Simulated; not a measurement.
Values are calculated unless marked as measured or tabulated.
Task: Ionisation of Hs+, [Rn] 5f14 6d5 7s2, to Hs2+, [Rn] 5f14 6d5 7s1, under several functionals. Scalar-relativistic Kohn-Sham, spin-polarised, spherical densities, finite nucleus; open shells are filled with parallel spins first (spin-orbit coupling, left out, can overturn this in heavy ions); a radial shooting solver on a logarithmic mesh with Libxc functionals. The NIST Atomic Spectra Database gives 18.2 eV (semi-empirical). Rank these functionals by the error of their Delta-SCF ionisation energy: TASK exchange with Perdew-Wang LDA correlation; r2SCAN; PBEsol; BP86; exchange-only B88; exchange-only r2SCAN; RPBE; MS2 meta-GGA.

Result: From best to worst: BP86 18.033 eV (-0.167); PBEsol 17.748 eV (-0.452); RPBE 17.648 eV (-0.552); MS2 meta-GGA 17.647 eV (-0.553); r2SCAN 17.205 eV (-0.995); exchange-only B88 16.457 eV (-1.743); TASK exchange with Perdew-Wang LDA correlation 16.026 eV (-2.174); exchange-only r2SCAN 15.672 eV (-2.528). Open shells are spherical and high-spin; term and fine-structure splittings are not resolved. Spin-orbit splitting is averaged out at the scalar-relativistic level.

Timing: 16 timed runs behind this took 0.22 to 0.28 s of wall time each (median 0.26 s), on one thread (processor not recorded).
